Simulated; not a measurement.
`F[Si](F)(F)[SiH3]` + `[CH3][Zn][S][SiH3]` → `[CH3][Zn][S][Si](F)(F)F` + disilane  (redistribution)

Gas-phase electronic energies from the program, PBE0-D4/def2-TZVP geometries. CCSD(T)/CBS adds triple-zeta CCSD(T) − MP2 to the extrapolated MP2 energy (def2 sets, frozen cores). DFT in def2-TZVPP. B3LYP here is the variant with VWN-RPA as its local correlation; programs differ in this. HSE06 is defined as in plane-wave codes. Scalar relativity is left out up to krypton. One conformer a species, not always the lowest.

`F[Si](F)(F)[SiH3]`:

Cartesian coordinates in Å:
```
F 0.539 2.187 -0.096
Si -0.503 1.003 0.014
F -1.518 1.169 -1.188
F -1.324 1.232 1.346
Si 0.541 -1.078 -0.015
H 1.288 -1.219 -1.289
H 1.473 -1.159 1.137
H -0.496 -2.134 0.091
```

`[CH3][Zn][S][SiH3]`:

```xyz
10

C    -1.928    1.586   -0.169
Zn   -0.781    0.254    0.632
S     0.480   -1.250    1.576
Si    1.904   -1.481    0.016
H    -2.056    1.387   -1.235
H    -1.498    2.583   -0.052
H    -2.912    1.577    0.304
H     2.647   -0.221   -0.258
H     1.273   -1.913   -1.261
H     2.871   -2.522    0.447
```

`[CH3][Zn][S][Si](F)(F)F`:

```xyz
10

C    -2.152   -1.114    0.387
Zn   -0.270   -0.743    0.586
S     1.889   -0.434    0.919
Si    2.012    1.121   -0.432
F     3.004    0.837   -1.623
F     2.484    2.477    0.218
F     0.591    1.410   -1.090
H    -2.460   -0.913   -0.641
H    -2.364   -2.159    0.619
H    -2.736   -0.481    1.057
```

`[SiH3][SiH3]`:

Cartesian coordinates in Å:
```
Si 0.088 1.040 0.528
Si -0.088 -1.039 -0.528
H -1.233 1.723 0.544
H 0.552 0.868 1.931
H 1.061 1.903 -0.193
H -0.555 -0.868 -1.930
H -1.059 -1.904 0.195
H 1.234 -1.721 -0.547
```

```
             level  ΔE (kJ/mol)  difference from CCSD(T)/CBS
       LDA (SPW92)        -30.1                         -3.6
            PBE-D4        -26.1                          0.4
         revPBE-D4        -26.9                         -0.4
           BLYP-D4        -22.8                          3.7
         r2SCAN-D4        -30.9                         -4.4
            B97M-V        -35.0                         -8.5
           PBE0-D4        -28.9                         -2.4
        r2SCANh-D4        -31.4                         -4.9
        r2SCAN0-D4        -32.1                         -5.6
          BHLYP-D4        -27.9                         -1.4
      CAM-B3LYP-D4        -26.2                          0.3
           ωB97X-V        -27.8                         -1.3
           ωB97M-V        -29.5                         -3.0
          PBE-QIDH        -28.8                         -2.3
               PBE        -24.3                          2.2
            revPBE        -21.9                          4.6
              BLYP        -18.9                          7.6
            r2SCAN        -30.5                         -4.0
             B3LYP        -22.4                          4.1
           r2SCANh        -30.9                         -4.4
           r2SCAN0        -31.5                         -5.0
             HSE06        -27.4                         -0.9
             BHLYP        -25.7                          0.8
         CAM-B3LYP        -24.7                          1.8
           LC-ωPBE        -27.1                         -0.6
RPA@PBE/def2-TZVPP        -26.8                         -0.3
      MP2/def2-SVP        -36.8                        -10.3
     CCSD/def2-SVP        -36.8                        -10.3
  CCSD(T)/def2-SVP        -36.7                        -10.2
     HF/def2-TZVPP        -26.0                          0.5
    MP2/def2-TZVPP        -26.3                          0.2
SCS-MP2/def2-TZVPP        -24.8                          1.7
   CCSD/def2-TZVPP        -28.5                         -2.0
CCSD(T)/def2-TZVPP        -28.6                         -2.1
     HF/def2-QZVPP        -25.5                          1.0
    MP2/def2-QZVPP        -24.9                          1.6
SCS-MP2/def2-QZVPP        -23.4                          3.1
      HF/CBS(def2)        -25.4                          1.1
     MP2/CBS(def2)        -24.2                          2.3
    CCSD/CBS(def2)        -26.4                          0.1
       CCSD(T)/CBS        -26.5                            0
```

Largest T1 diagnostic among the species: 0.013.

From BLYP to BHLYP (50 % exact exchange), in def2-TZVPP and without D4, ΔE moves by −6.7 kJ/mol. Leaving LDA and LC-ωPBE aside and taking each functional with its dispersion term where it has one, the values spread over 12.2 kJ/mol, from B97M-V to BLYP-D4. LDA lies −5.8 kJ/mol from PBE without D4.

Wall times of runs on species here (8 to 10 atoms): revPBE-D4/def2-TZVPP single point (4 runs), 1.1 to 2.4 s each on 2 to 4 threads, plus one NVIDIA H100 GPU for one of the runs; BHLYP-D4/def2-TZVPP single point (4 runs), 1.5 to 3.6 s each on 2 to 4 threads, plus one NVIDIA H100 GPU for one of the runs; r2SCAN-D4/def2-TZVPP single point (4 runs), 2.3 to 6 s each on 2 to 4 threads, plus one NVIDIA H100 GPU for one of the runs; B3LYP-D4/def2-TZVPP single point (4 runs), 1.9 to 5.5 s each on 2 to 4 threads, plus one NVIDIA H100 GPU for one of the runs; wB97M-V/def2-TZVPP single point (4 runs), 4.8 to 13 s each on 2 to 4 threads, plus one NVIDIA H100 GPU for one of the runs; PBE0-D4/def2-TZVP vibrational analysis (4 runs), 20 s to 2.1 min each on 2 to 4 threads, plus one NVIDIA H100 GPU for one of the runs. They ran on AMD EPYC 7R13 or Intel Xeon Platinum 8488C (where recorded). Some hosts and some GPUs were shared, and the program was a development build.
